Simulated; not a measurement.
Species: the fermium ion Fm46+. Configuration: [Kr] 4d10 4f8.

All-electron calculation, scalar-relativistic Kohn-Sham, PBE, spin-unpolarised, spherical densities, finite nucleus; Fermi nuclear charge, rms radius 5.89 fm (estimated from 0.836 A^(1/3) + 0.57 fm). Program: a radial shooting solver on a logarithmic mesh with Libxc functionals.

Energy parts (eV):
total: -908612.19
kinetic: 1117243.75
electron-nucleus: -2231660.46
Hartree: 218567.45
exchange-correlation: -12762.94

Orbitals (lengths in bohr, moments of r in powers of bohr; <r^-3> diverges for s and p1/2; r(max) is where P^2 peaks):
[
 {"orbital": "1s", "occ.": "2", "eigenvalue (eV)": "-144533.0", "<r^2>": "0.0002050", "r(max)": "0.006920", "<r^-3>": "-"},
 {"orbital": "2s", "occ.": "2", "eigenvalue (eV)": "-29507.76", "<r^2>": "0.003025", "r(max)": "0.04225", "<r^-3>": "-"},
 {"orbital": "2p", "occ.": "6", "eigenvalue (eV)": "-24106.15", "<r^2>": "0.002842", "r(max)": "0.03707", "<r^-3>": "68380"},
 {"orbital": "3s", "occ.": "2", "eigenvalue (eV)": "-9059.615", "<r^2>": "0.01928", "r(max)": "0.1201", "<r^-3>": "-"},
 {"orbital": "3p", "occ.": "6", "eigenvalue (eV)": "-7583.255", "<r^2>": "0.02137", "r(max)": "0.1250", "<r^-3>": "17320"},
 {"orbital": "3d", "occ.": "10", "eigenvalue (eV)": "-6473.098", "<r^2>": "0.01788", "r(max)": "0.1025", "<r^-3>": "1771"},
 {"orbital": "4s", "occ.": "2", "eigenvalue (eV)": "-3694.769", "<r^2>": "0.08281", "r(max)": "0.2624", "<r^-3>": "-"},
 {"orbital": "4p", "occ.": "6", "eigenvalue (eV)": "-3191.139", "<r^2>": "0.09644", "r(max)": "0.2824", "<r^-3>": "5227"},
 {"orbital": "4d", "occ.": "10", "eigenvalue (eV)": "-2757.912", "<r^2>": "0.09992", "r(max)": "0.2815", "<r^-3>": "513.5"},
 {"orbital": "4f", "occ.": "8", "eigenvalue (eV)": "-2347.223", "<r^2>": "0.08668", "r(max)": "0.2347", "<r^-3>": "125.0"}
]

The highest occupied level is 4f at -2347.2 eV. For comparison, the ionisation energy in NIST's Atomic Spectra Database is 2300 eV (theoretical). In exact Kohn-Sham theory the highest level is minus the ionisation energy, but local and semilocal functionals leave it too shallow, through self-interaction and a potential that decays too fast; potentials with the right tail come closer. The density falls to 0.001 e/bohr^3 at r = 0.89 bohr. The electron density at the nucleus is 1.365e+07 e/bohr^3 (large components only).

Beside tabulated values, note that spin-unpolarised runs miss the spin-polarisation part of the exchange energy of open shells, and scalar-relativistic runs lack spin-orbit coupling.

Time and hardware: the calculation behind this took 0.12 s of wall time on one thread (processor not recorded).
